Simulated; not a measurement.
Results of a calculation; reference values are marked as such.
All-electron atom: No I in [Rn] 5f13 6d1 7s2 (not the ground configuration).

Level of theory: Dirac Kohn-Sham, PBE, spin-unpolarised, spherical densities, point nucleus; open shells fill j = l - 1/2 first (a radial shooting solver on a logarithmic mesh with Libxc functionals).

Energy parts (hartree):
total: -36811.8482
kinetic: 48537.3554
electron-nucleus: -98265.3560
Hartree: 13500.0267
exchange-correlation: -583.8743

Orbitals (lengths in bohr, moments of r in powers of bohr; r(max) is where P^2 peaks):
orbital  occ.  eigenvalue (hartree)      <r>      <r^2>    r(max)
1s1/2       2             -5512.567  0.01157  0.0001916  0.006594
2s1/2       2             -1072.408  0.04770   0.002774   0.04101
2p1/2       2             -1036.534  0.03802   0.001864   0.02829
2p3/2       4             -797.6704  0.04974   0.003020   0.03864
3s1/2       2             -279.2397   0.1251    0.01808    0.1167
3p1/2       2             -263.1089   0.1168    0.01608    0.1073
3p3/2       4             -206.5863   0.1377    0.02210    0.1276
3d3/2       4             -182.4779   0.1180    0.01636   0.09731
3d5/2       6             -171.8227   0.1240    0.01792    0.1025
4s1/2       2             -75.25937   0.2695    0.08222    0.2587
4p1/2       2             -67.81207   0.2665    0.08105    0.2539
4p3/2       4             -52.33075   0.3060     0.1064    0.2920
4d3/2       4             -40.95594   0.2991     0.1031    0.2784
4d5/2       6             -38.24845   0.3103     0.1107    0.2888
4f5/2       6             -23.26029   0.2921    0.09902    0.2401
4f7/2       8             -22.49928   0.2974     0.1025    0.2445
5s1/2       2             -17.53043   0.5453     0.3327    0.5241
5p1/2       2             -14.43604   0.5609     0.3537    0.5342
5p3/2       4             -10.35740   0.6434     0.4649    0.6093
5d3/2       4              -5.92416   0.6996     0.5560    0.6420
5d5/2       6              -5.32604   0.7274     0.6011    0.6651
6s1/2       2              -2.49374    1.197      1.602     1.093
6p1/2       2              -1.56050    1.330      1.993     1.180
6p3/2       4              -0.92515    1.617      2.961     1.402
5f5/2       6              -0.43314    1.005      1.236    0.7739
5f7/2       7              -0.34350    1.043      1.340    0.7905
7s1/2       2              -0.18215    3.543      14.30     2.967
6d3/2       1              -0.06014    3.107      12.19     2.043
6d5/2       0              -0.03823    3.575      16.43     2.251

The highest occupied level is 6d3/2 at -1.637 eV. The density falls to 0.001 e/bohr^3 at r = 5.03 bohr.

The calculation behind this took 0.33 s on one thread (processor not recorded).
